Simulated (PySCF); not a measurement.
**Nuclear repulsion and electron count by hand**

System: dichloromethane (CH2Cl2), singlet, geometry from GFN2-xTB. Level: WB97X/def2-SVP in PySCF. Sums are taken with unrounded values, so a last digit can differ.

Coordinates (Å):

```
atom         x         y         z
----  --------  --------  --------
C1    -0.01278   0.00575   0.78091
Cl2    0.02591   1.46008  -0.22992
Cl3   -0.01873  -1.46332  -0.20910
H4    -0.92568   0.02392   1.37405
H5     0.88023  -0.00345   1.40381
```

Problem. Work out the nuclear repulsion energy and the numbers of alpha and beta electrons.

Solution. In atomic units each pair adds Z_i Z_j / r_ij, with r in bohr (1 bohr = 0.529177 Å).
| pair | r (Å) | r (bohr) | Z_i Z_j | term (Eh) |
|---|---|---|---|---|
| C1-Cl2 | 1.7715 | 3.3477 | 102 | 30.4685 |
| C1-Cl3 | 1.7715 | 3.3477 | 102 | 30.4685 |
| C1-H4 | 1.0888 | 2.0576 | 6 | 2.9160 |
| C1-H5 | 1.0888 | 2.0576 | 6 | 2.9160 |
| Cl2-Cl3 | 2.9238 | 5.5252 | 289 | 52.3056 |
| Cl2-H4 | 2.3539 | 4.4482 | 17 | 3.8218 |
| Cl2-H5 | 2.3539 | 4.4482 | 17 | 3.8218 |
| Cl3-H4 | 2.3539 | 4.4482 | 17 | 3.8218 |
| Cl3-H5 | 2.3539 | 4.4482 | 17 | 3.8218 |
| H4-H5 | 1.8064 | 3.4135 | 1 | 0.2930 |
The sum is 134.6546 Eh; PySCF gives 134.6546 Eh. The atomic numbers add up to 42, so at charge +0 there are 42 electrons; multiplicity 1 means 0 unpaired, so 21 alpha and 21 beta.
